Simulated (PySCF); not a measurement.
**Relativistic effects on the NMR shieldings of `FC(F)C=[Se]`, C2H2F2Se**

Mapped SMILES: `[F:1][CH:2]([F:3])[CH:4]=[Se:5]`. Hydrogens are named by the atom that carries them.

Method: GIAO shieldings at PBE0/pcJ-1 (dyall-v2z on Se), isolated molecule, Gaussian nuclear model, structure from PBE0-D3(BJ)/def2-SVP; PySCF 2.14.0.

Equivalent atoms are averaged.

Isotropic shieldings, Schrödinger Hamiltonian:
```csv
atoms,σ (ppm)
Se5,-1296
F1/F3,304.6
C2,64.9
C4,-100.5
H(C2),25.70
H(C4),19.30
```

Q: How do these values change with scalar relativity and with spin–orbit coupling?

A: 
```json
{"atoms": "Se5", "place against the nearest atom past Zn": "itself", "scalar change": "-165", "spin change": "+411", "σ, full (ppm)": "-1050"}
{"atoms": "F1/F3", "place against the nearest atom past Zn": "3 bonds away", "scalar change": "-0.2", "spin change": "+17.4", "σ, full (ppm)": "321.9"}
{"atoms": "C2", "place against the nearest atom past Zn": "2 bonds away", "scalar change": "-0.1", "spin change": "-17.6", "σ, full (ppm)": "47.3"}
{"atoms": "C4", "place against the nearest atom past Zn": "bonded", "scalar change": "-1.9", "spin change": "+18.7", "σ, full (ppm)": "-83.6"}
{"atoms": "H(C2)", "place against the nearest atom past Zn": "3 bonds away", "scalar change": "-0.02", "spin change": "-0.50", "σ, full (ppm)": "25.18"}
{"atoms": "H(C4)", "place against the nearest atom past Zn": "2 bonds away", "scalar change": "-0.09", "spin change": "-8.67", "σ, full (ppm)": "10.53"}
```

Scalar change: spin-free X2C less non-relativistic. Spin change: spin–orbit X2C less spin-free X2C; at a heavy nucleus it also holds the spin-dependent field terms, which shield all compounds of the element alike (a few ppm at F already). Among H and C the largest spin change is at C4 (bonded): shielded by 18.7 ppm, so its chemical shift falls against a spin-free estimate.

Q: How much does spin–orbit coupling lower the total energy, and what happens to the HOMO–LUMO gap?

A: With screened-nuclear spin–orbit coupling the energy falls by 1.8 eV, nearly all of it in the cores of the heavy atoms; the gap goes from 3.67 to 3.68 eV.

Run times: 3 timed runs behind this (PBE0/pcJ-1 Se:dyall-v2z NMR shielding; inputs of 7 atoms) took 31 s to 2.5 min of wall time each, on one thread of Intel Xeon Platinum 8259CL. The hosts were shared with other jobs.
